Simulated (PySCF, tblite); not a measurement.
Isomers of C3H5ClO2S, one GFN2-xTB conformer each. Single-point energies are computed at PBE0/pcSseg-1 (PySCF, gas phase, no added dispersion term), electronic only.

```
           SMILES  GFN2-xTB relative energy (kJ/mol)
 O=S(=O)(Cl)C1CC1                                0.0
C/C=C/S(=O)(=O)Cl                               20.4
  C=CCS(=O)(=O)Cl                               25.1
C=C(C)S(=O)(=O)Cl                                7.6
```

Conformers: `[O:1]=[S:2](=[O:3])([Cl:4])[CH:5]1[CH2:6][CH2:7]1` with O1–S2–C5–C6 113°; `[CH3:1]/[CH:2]=[CH:3]/[S:4](=[O:5])(=[O:6])[Cl:7]` with C2–C3–S4–O5 -148°; `[CH2:1]=[CH:2][CH2:3][S:4](=[O:5])(=[O:6])[Cl:7]` with C1–C2–C3–S4 -102°, C2–C3–S4–O5 -45°; `[CH2:1]=[C:2]([CH3:3])[S:4](=[O:5])(=[O:6])[Cl:7]` with C1–C2–S4–O5 -4°.

Task: What does PBE0/pcSseg-1 give for the same structures?

Result: 
```tsv
SMILES	PBE0/pcSseg-1 E (Eh)	PBE0/pcSseg-1 (kJ/mol)	GFN2-xTB (kJ/mol)	point group
C/C=C/S(=O)(=O)Cl	-1125.42959	0.0	20.4	C1
C=C(C)S(=O)(=O)Cl	-1125.42892	1.8	7.6	C1
C=CCS(=O)(=O)Cl	-1125.42393	14.9	25.1	C1
O=S(=O)(Cl)C1CC1	-1125.42390	15.0	0.0	C1
```

GFN2-xTB puts O=S(=O)(Cl)C1CC1 lowest instead; measured from each level's own lowest isomer, the values differ by up to 20.4 kJ/mol (C/C=C/S(=O)(=O)Cl: 20.4 against 0.0). As drawn, the lowest has a C=C bond outside aromatic rings, which the highest lacks; the highest has a three-membered ring, which the lowest lacks. Neighbours about 10 kJ/mol apart or less (C/C=C/S(=O)(=O)Cl and C=C(C)S(=O)(=O)Cl; C=CCS(=O)(=O)Cl and O=S(=O)(Cl)C1CC1) can change places with a better method, another conformer or zero-point energy.

Task: Which frontier levels, dipoles and rotational constants go with these structures?

Result: 
```csv
SMILES,"HOMO (eV, PBE0/pcSseg-1)",LUMO (eV),dipole (D),"A, B, C (MHz)"
C/C=C/S(=O)(=O)Cl,-8.76,-1.85,5.24,"2948, 1210, 1056"
C=C(C)S(=O)(=O)Cl,-8.89,-1.87,4.51,"2373, 1691, 1507"
C=CCS(=O)(=O)Cl,-8.35,-1.54,4.23,"2600, 1657, 1297"
O=S(=O)(Cl)C1CC1,-9.04,-1.31,4.47,"2874, 1662, 1359"
```

Task: What happens when harmonic zero-point energies from GFN2-xTB frequencies are added?

Result: 
| SMILES | ZPE (kJ/mol) | electronic (kJ/mol) | with ZPE (kJ/mol) |
| --- | --- | --- | --- |
| C/C=C/S(=O)(=O)Cl | 207.6 | 0.0 | 0.0 |
| C=C(C)S(=O)(=O)Cl | 207.3 | 1.8 | 1.4 |
| C=CCS(=O)(=O)Cl | 207.3 | 14.9 | 14.6 |
| O=S(=O)(Cl)C1CC1 | 212.6 | 15.0 | 20.0 |

The zero-point energies span 5.3 kJ/mol. The order is unchanged.

Task: As an exercise, what shares would exp(−E/RT) give at 500 K from these electronic energies alone (no entropy, no degeneracies)?

Result: RT = 4.157 kJ/mol: C/C=C/S(=O)(=O)Cl 58.6 %, C=C(C)S(=O)(=O)Cl 38.2 %, C=CCS(=O)(=O)Cl 1.6 %, O=S(=O)(Cl)C1CC1 1.6 %.

Wall time of the runs with 12 atoms in the input, where recorded: PBE0/pcSseg-1 NMR shielding in PySCF (4 runs), 19 to 55 s each. They ran on one thread of Arm Neoverse V1 (where recorded). The times give a sense of scale. Some hosts were shared, so the times are rough.
